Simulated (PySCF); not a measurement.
Isomers of C5H6F3N, one GFN2-xTB conformer each. Single-point energies are computed at PBE0/pcSseg-1 (PySCF, gas phase, no added dispersion term), electronic only.

Task: Rank them by PBE0/pcSseg-1 energy, lowest first (kcal/mol).
A. `[H]/[N:4]=[CH:3]/[C:2](=[CH2:1])[CH2:5][C:6]([F:7])([F:8])[F:9]` with C1–C2–C3–N4 174°, C1–C2–C5–C6 77°
B. `FC(F)(F)C1=NCCC1`
C. `[H]/N=C1\CC[C@H]1C(F)(F)F`
D. `[H]/[N:5]=[C:4](/[CH2:3][CH:2]=[CH2:1])[C:6]([F:7])([F:8])[F:9]` with C1–C2–C3–C4 -115°, C2–C3–C4–N5 -119°

Result: B (0.0), A (11.6), C (13.1), D (21.1).

As drawn, the highest has an N–H bond and a C=C bond outside aromatic rings, which the lowest lacks. Neighbours under 2.5 kcal/mol apart ([H]/N=C/C(=C)CC(F)(F)F and [H]/N=C1\CC[C@H]1C(F)(F)F) can change places with a better method, another conformer or zero-point energy. GFN2-xTB itself gives, in the same order: 0.0, 27.7, 15.1, 33.4. Both levels put the same isomer lowest; measured from each level's own lowest isomer, the values differ by up to 16.1 kcal/mol ([H]/N=C/C(=C)CC(F)(F)F: 27.7 against 11.6).

Task: Which frontier levels, dipoles and rotational constants go with these structures?

Result: 
```
                   SMILES  HOMO (eV, PBE0/pcSseg-1)  LUMO (eV)  dipole (D)      A, B, C (MHz)
         FC(F)(F)C1=NCCC1                     -8.15      -0.78        3.65   3255, 1151, 1016
   [H]/N=C/C(=C)CC(F)(F)F                     -7.86      -1.53        3.33  2572, 1230, 999.8
[H]/N=C1\CC[C@H]1C(F)(F)F                     -7.63      -0.59        3.73   2604, 1428, 1147
   [H]/N=C(/CC=C)C(F)(F)F                     -7.80      -1.14        0.70   2364, 1401, 1096
```

Cost: 4 timed runs behind this (PBE0/pcSseg-1 NMR shielding; inputs of 15 atoms) took 22 to 30 s of wall time each, on one thread (processor not recorded).
